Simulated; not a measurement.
`C=CC(F)F` + `BCO` → `BCOC(F)F` + `C=C`  (substitution at a C–C bond)

Calculated with an electronic-structure code (gas phase, PBE0-D4/def2-TZVP geometries, no zero-point term in ΔE). CCSD(T)/CBS adds triple-zeta CCSD(T) − MP2 to the extrapolated MP2 energy (def2 sets, frozen cores). This one scheme is used for every species. DFT in def2-TZVPP. One conformer a species, not always the lowest. Close contacts that the SMILES don't draw, and that count in the energies: O···B 1.68 Å in `BCO`.

(1) Is it downhill or uphill in electronic energy at CCSD(T)/CBS, and by how much? (An estimate is asked.)

(2) What do these levels give: PBE-D4, r2SCAN0, CCSD/def2-SVP, CCSD/def2-TZVPP, MP2/def2-QZVPP, CCSD/CBS(def2)? (Estimate.)

Largest T1 diagnostic among the species: 0.012.

Answers

(1) The program gave: Nearly level: ΔE = -1.3 kJ/mol.

(2) The calculation gave: PBE-D4 5.5, r2SCAN0 -6.0, CCSD/def2-SVP -10.9, CCSD/def2-TZVPP -7.1, MP2/def2-QZVPP 4.4, CCSD/CBS(def2) -6.3 kJ/mol.

From BLYP to BHLYP (50 % exact exchange), in def2-TZVPP and without D4, ΔE moves by −12.8 kJ/mol. In def2-TZVPP, CCSD(T) changes the Hartree–Fock value by +39.8 kJ/mol (the triples alone add +5.0 kJ/mol) and MP2 changes it by +46.1 kJ/mol.

Wall-clock times of runs on species here (6 to 11 atoms): PBE-D4/def2-TZVPP single point (4 runs), 0.65 to 2.4 s each; PBE0-D4/def2-TZVP vibrational analysis (4 runs), 12 s to 2.1 min each. They ran on 2 to 4 threads of AMD EPYC 7R13 or Arm Neoverse V2 (where recorded). Some hosts were shared, so the times are rough. The program was a development build.
